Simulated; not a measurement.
C2H6BNOS, SMILES `CSC(=N)BO`. The species carries charge 0 and has multiplicity 1. The structure was optimised at the PBE0-D4/def2-TZVP level. It is one conformer, not always the lowest.

```xyz
12

C     0.535    1.654   -1.134
S    -0.422    1.523    0.385
C    -0.456   -0.188    0.746
N    -1.061   -0.651    1.771
B     0.244   -1.326   -0.139
O     0.085   -2.565    0.331
H     0.057    1.126   -1.957
H     0.559    2.720   -1.365
H     1.555    1.300   -0.998
H    -1.516    0.053    2.352
H     0.868   -1.151   -1.140
H    -0.449   -2.497    1.148
```

(1) What is the dipole moment at PBE/def2-TZVPP? (An estimate is asked.)

(2) And with r2SCAN, B3LYP, ωB97M-V? (An estimate is asked.)

(3) Give the Mulliken charges with PBE, r2SCAN, ωB97M-V in def2-TZVPP. (Estimate.)

Answers

(1) The calculation gave: 2.22 D, with components (0.24, 2.07, -0.75) D in this frame, pointing from negative to positive charge.

(2) Computed: r2SCAN 2.27 D, B3LYP 2.33 D, ωB97M-V 2.25 D.

(3) The calculation gave: 
```
atom    PBE  r2SCAN  ωB97M-V
  C1  -0.27   -0.16    -0.37
  S2  -0.06   -0.05     0.00
  C3   0.05    0.09     0.07
  N4  -0.30   -0.37    -0.32
  B5   0.06    0.14     0.04
  O6  -0.20   -0.26    -0.24
  H7   0.12    0.09     0.15
  H8   0.13    0.09     0.14
  H9   0.12    0.09     0.15
 H10   0.14    0.14     0.11
 H11   0.00   -0.01     0.07
 H12   0.21    0.23     0.21
```

B3LYP here is the variant with VWN-RPA as its local correlation; programs differ in this.

Wall-clock times of runs on this molecule (12 atoms): PBE0-D4/def2-TZVPP single point, 3.2 s; B97M-V/def2-TZVPP single point, 8 s; wB97M-V/def2-TZVPP single point, 12 s; PBE0-D4/def2-TZVP relaxation, 29 s; PBE0-D4/def2-TZVP vibrational analysis, 3.8 min. They ran on 4 threads of Intel Xeon Platinum 8375C. The hosts were shared with other jobs. The program was a development build.
